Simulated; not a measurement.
Ac IV, configuration [Hg] 6p5 5f1 (not the ground configuration).

Calculated with a radial shooting solver on a logarithmic mesh with Libxc functionals: scalar-relativistic Kohn-Sham, r2SCAN, spin-polarised, spherical densities, finite nucleus; open shells are filled with parallel spins first (spin-orbit coupling, left out, can overturn this in heavy ions); meta-GGA in the generalised Kohn-Sham scheme; Fermi nuclear charge, rms radius 5.6697 fm.

Energy parts (eV):
part                       energy
total                  -699129.56
kinetic                 810753.44
electron-nucleus      -1758153.43
Hartree                 260371.33
exchange-correlation    -12100.90

Orbitals (lengths in bohr, moments of r in powers of bohr; r(max) is where P^2 peaks):
orbital  occ.  eigenvalue (eV)   <1/r>    r(max)
1s up       1        -107134.8   115.7  0.008616
1s down     1        -107134.8   115.7  0.008616
2s up       1        -19830.53   27.27   0.05078
2s down     1        -19830.53   27.27   0.05078
2p up       3        -16661.84   23.16   0.04302
2p down     3        -16661.81   23.16   0.04302
3s up       1        -4974.589   10.09    0.1434
3s down     1        -4974.489   10.09    0.1434
3p up       3        -4083.735   8.917    0.1454
3p down     3        -4083.627   8.917    0.1454
3d up       5        -3267.405   8.295    0.1188
3d down     5        -3267.318   8.295    0.1188
4s up       1        -1259.743   4.380    0.3203
4s down     1        -1259.650   4.379    0.3203
4p up       3        -967.2299   3.888    0.3406
4p down     3        -967.1499   3.888    0.3406
4d up       5        -657.1583   3.508    0.3444
4d down     5        -657.0673   3.508    0.3444
4f up       7        -324.1352   3.152    0.3027
4f down     7        -324.0035   3.152    0.3028
5s up       1        -287.2113   1.933    0.6752
5s down     1        -286.8322   1.933    0.6750
5p up       3        -199.2047   1.673    0.7487
5p down     3        -198.7411   1.675    0.7485
5d up       5        -102.4722   1.367    0.8568
5d down     5        -101.7723   1.371    0.8561
5f up       1         -20.2129  0.7687     1.260
5f down     0         -18.7283  0.7788     1.240
6s up       1         -63.1010  0.8142     1.472
6s down     1         -61.4665  0.8158     1.469
6p up       3         -42.0434  0.6654     1.745
6p down     2         -40.4018  0.6626     1.745

The highest occupied level is 5f up at -20.213 eV. The electron density at the nucleus is 5.308e+06 e/bohr^3 (large components only). Summed over all electrons, <r^2> = 51.90 bohr^2, which gives a Langevin (diamagnetic) susceptibility term of -41.1 x 10^-6 cm^3/mol. The spin density at the nucleus is -11.545 e/bohr^3 (1s -1.534, 2s 0.708, 3s -0.659, 4s 3.090, 5s -4.844, 6s -8.306).

The calculation behind this took 0.27 s on one thread (processor not recorded).
